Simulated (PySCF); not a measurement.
Deuteron quadrupole couplings in (Me2In-mu-SbH2)2

(Me2In-mu-SbH2)2, C4H16In2Sb2.
Structure used (PBE0-D3(BJ)/def2-SVP), in Å, numbered top down from 1:
```xyz
24
C4H16In2Sb2 angstrom
In    -0.7057   -0.1722    1.3706
C     -2.4536   -1.4053    1.0339
C      0.1017    0.7477    3.1566
Sb    -1.1524    2.3093   -0.4576
In     0.5920    0.0956   -1.4271
C     -0.6470   -1.1153   -2.7254
C      2.3676    1.2756   -1.8006
Sb     1.6485   -1.8823    0.7296
H     -2.5836   -1.6063   -0.0387
H     -3.3506   -0.8893    1.4066
H     -2.3516   -2.3643    1.5630
H      1.0222    1.2969    2.9144
H      0.3270   -0.0178    3.9136
H     -0.6345    1.4520    3.5702
H     -0.2073    3.0005    0.7919
H     -2.3812    1.8347    0.6473
H     -1.1309   -0.4858   -3.4866
H     -1.4253   -1.6306   -2.1454
H     -0.0277   -1.8698   -3.2323
H      3.1728    0.6275   -2.1764
H      2.1635    2.0573   -2.5473
H      2.7039    1.7508   -0.8683
H      1.8656   -2.2635   -0.9325
H      2.9288   -0.7461    0.7005
```

Level: PBE0/pcSseg-1 (def2-TZVP on In, def2-TZVP on Sb) (PySCF, non-relativistic but for the core potentials past Kr); Q(2H) = 0.00286 b; rigid geometry, the same for H and D, with no vibrational averaging.

Question: Give the electric field gradient Vzz (the principal value of largest size), its asymmetry and the 2H coupling at each hydrogen.

Answer: 
| atom | bonded to | bond length (Å) | Vzz (au) | η | χzz (kHz) |
| --- | --- | --- | --- | --- | --- |
| H9 | C2 | 1.099 | 0.3049 | 0.04 | 205 |
| H10 | C2 | 1.100 | 0.3031 | 0.04 | 204 |
| H11 | C2 | 1.100 | 0.3030 | 0.04 | 204 |
| H12 | C3 | 1.099 | 0.3037 | 0.04 | 204 |
| H13 | C3 | 1.100 | 0.3028 | 0.04 | 203 |
| H14 | C3 | 1.100 | 0.3032 | 0.04 | 204 |
| H15 | Sb4 | 1.712 | 0.1167 | 0.07 | 78 |
| H16 | Sb4 | 1.719 | 0.1135 | 0.02 | 76 |
| H17 | C6 | 1.100 | 0.3031 | 0.04 | 204 |
| H18 | C6 | 1.099 | 0.3049 | 0.04 | 205 |
| H19 | C6 | 1.100 | 0.3030 | 0.04 | 204 |
| H20 | C7 | 1.100 | 0.3029 | 0.04 | 204 |
| H21 | C7 | 1.100 | 0.3024 | 0.04 | 203 |
| H22 | C7 | 1.099 | 0.3033 | 0.04 | 204 |
| H23 | Sb8 | 1.719 | 0.1136 | 0.02 | 76 |
| H24 | Sb8 | 1.712 | 0.1169 | 0.07 | 79 |

Question: Average by the element that carries the hydrogen.

Answer: on C: 204 kHz over 12 positions, mean bond length 1.100 Å; on Sb: 77 kHz over 4 positions, mean bond length 1.716 Å.

Question: A static deuteron (I = 1) shows a doublet split by (3/2)χ, (3/4)χ(1 + η) and (3/4)χ(1 − η) with the field along z, y and x of the gradient. What are these for H14?

Answer: With |χ| = 203.7 kHz and η = 0.038: 306, 159 and 147 kHz, to first order and without motion.

The structure is a single PBE0-D3(BJ)/def2-SVP conformer in the gas phase; no vibrational or solvent corrections. Atoms past krypton carry effective core potentials; spin–orbit coupling is left out. With so small a basis the couplings can be 20 % off.

These values come from a run that also computed NMR shieldings. Hardware: an Intel Xeon 6975P-C with 2 threads, on a shared host. Cost: 2.1 min wall, 4.5 min CPU (grids of density and orbitals included), 3.1 GiB resident at most.
